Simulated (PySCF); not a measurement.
**How exact exchange moves a shielding**

Molecule: SMILES [AlH2][Br], AlBrH$_{2}$.

Structure with atom numbers: `[AlH2:1][Br:2]`; H(Xn) means a hydrogen on atom n.

GIAO shieldings (ppm, equivalent atoms averaged) in PySCF 2.14.0 with density-fitted response routines on the PBE0-D3(BJ)/def2-SVP geometry, basis pcSseg-2, gas phase, non-relativistic:

| functional | exact exchange (%) | σ(Al1) | σ(Br2) |
| --- | --- | --- | --- |
| BLYP | 0 | 289.4 | 2376.8 |
| BP86 | 0 | 295.1 | 2399.9 |
| PBE | 0 | 294.3 | 2400.7 |
| B3LYP | 20 | 305.2 | 2460.3 |
| PBE0 | 25 | 315.8 | 2502.7 |
| mPW1PW91 | 25 | 317.7 | 2506.2 |
| HF | 100 | 375.0 | 2688.2 |

(1) Fit each shielding as a line in the percentage of exact exchange.

(2) What does the line predict for BHandHLYP (50 %), and what does the run give?

Answers

(1) σ(Al1) = 293.2 + 0.82 x (rms 2.9 ppm); σ(Br2) = 2404.5 + 2.96 x (rms 18.2 ppm). The functionals also differ in their semilocal parts, which the line can't hold; Hartree–Fock has no correlation at all.

(2) σ(Al1): 334.2 predicted, 329.0 computed; σ(Br2): 2552.5 predicted, 2558.3 computed ppm.

Timing: 8 timed runs behind this (inputs of 4 atoms) needed 2.7 to 9.2 s of wall time each (median 6.3 s), on one thread of Arm Neoverse N1 or Arm Neoverse V1. Among them: HF/pcSseg-2 NMR shielding, 2.7 s; BHandHLYP/pcSseg-2 NMR shielding, 9.2 s. Each time covers all that its run computed. The hosts were shared with other jobs.
